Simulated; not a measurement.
Reactions of C$_{3}$H$_{10}$Ge (`[CH3][GeH]([CH3])[CH3]`).

Calculated with an electronic-structure code (gas phase, PBE0-D4/def2-TZVP geometries, no zero-point term in ΔE). CCSD(T)/CBS adds triple-zeta CCSD(T) − MP2 to the extrapolated MP2 energy (def2 sets, frozen cores). This one scheme is used for every species, atoms too. No spin–orbit coupling; open shells (•) take unrestricted orbitals. Elements past krypton have def2 core potentials. Bonds to Br, Ge, In, Sn are less sure, by a few kJ/mol each and by 10 to 20 or more in all where they break to atoms, as the def2 sets lack core-valence functions. Scalar relativity is left out up to krypton. Each species was taken in one conformer, which may not be the lowest.

```
                                                                                                     reaction  CCSD(T)/CBS(def2) (kcal/mol)
                                               `[CH3][GeH]([CH3])[CH3]` + H• → `[CH2][GeH]([CH3])[CH3]`• + H₂                           0.0
                  `[CH3][GeH]([CH3])[CH3]` + `[SiH3][AlH][Cl]` → `[CH3][GeH]([CH3])[SiH3]` + `[CH3][AlH][Cl]`                          -5.8
                                    `[CH3][GeH]([CH3])[CH3]` + `C#COC=N` → `C#[C][GeH]([CH3])[CH3]` + `COC=N`                         -16.2
                               `[CH3][GeH]([CH3])[CH3]` + `CC(Cl)CF` → `[CH3][Ge]([CH3])([CH3])[Cl]` + `CCCF`                             ?
  `[CH3][GeH]([CH3])[CH3]` + `[SiH3][O][Al]([Cl])[Br]` → `[CH3][GeH]([CH3])[Br]` + `[CH3][Al]([Cl])[O][SiH3]`                             ?
                         `[CH3][GeH]([CH3])[CH3]` + `NC(=O)[SiH2]Cl` → `CNC(=O)[SiH2]Cl` + `[CH3][GeH2][CH3]`                          12.2
              `[CH3][GeH]([CH3])[CH3]` + `[NH2][In]([NH2])[OH]` → `C[O][In]([NH2])[NH2]` + `[CH3][GeH2][CH3]`                             ?
                                    `[CH3][GeH]([CH3])[CH3]` + `[SH][GeH]` → `C[S][GeH]` + `[CH3][GeH2][CH3]`                           7.3
`[CH3][GeH]([CH3])[CH3]` + `[OH][Sn]([OH])([OH])[Cl]` → `[CH3][GeH]([CH3])[Cl]` + `[CH3][Sn]([OH])([OH])[OH]`                          -3.8
```

Task: Fill in the missing values. (Best estimate.)

Result: the program gave: `[CH3][GeH]([CH3])[CH3]` + `CC(Cl)CF` → `[CH3][Ge]([CH3])([CH3])[Cl]` + `CCCF`: -35.6 kcal/mol; `[CH3][GeH]([CH3])[CH3]` + `[SiH3][O][Al]([Cl])[Br]` → `[CH3][GeH]([CH3])[Br]` + `[CH3][Al]([Cl])[O][SiH3]`: +9.7 kcal/mol; `[CH3][GeH]([CH3])[CH3]` + `[NH2][In]([NH2])[OH]` → `C[O][In]([NH2])[NH2]` + `[CH3][GeH2][CH3]`: +22.9 kcal/mol.

Largest T1 diagnostic: 0.015, for `[NH2][In]([NH2])[OH]`.

Wall times of runs on species here (2 to 14 atoms): PBE0-D4/def2-TZVP relaxation (25 runs), 0.15 s to 2.9 min each on 2 to 4 threads, plus one NVIDIA H100 GPU for 6 of the runs; PBE0-D4/def2-TZVP vibrational analysis (20 runs), 0.15 s to 7.2 min each on 2 to 4 threads, plus one NVIDIA H100 GPU for 2 of the runs. They ran on various AMD EPYC, Arm Neoverse and Intel Xeon processors (where recorded). Some hosts and some GPUs were shared, so the times are rough. The program was a development build.
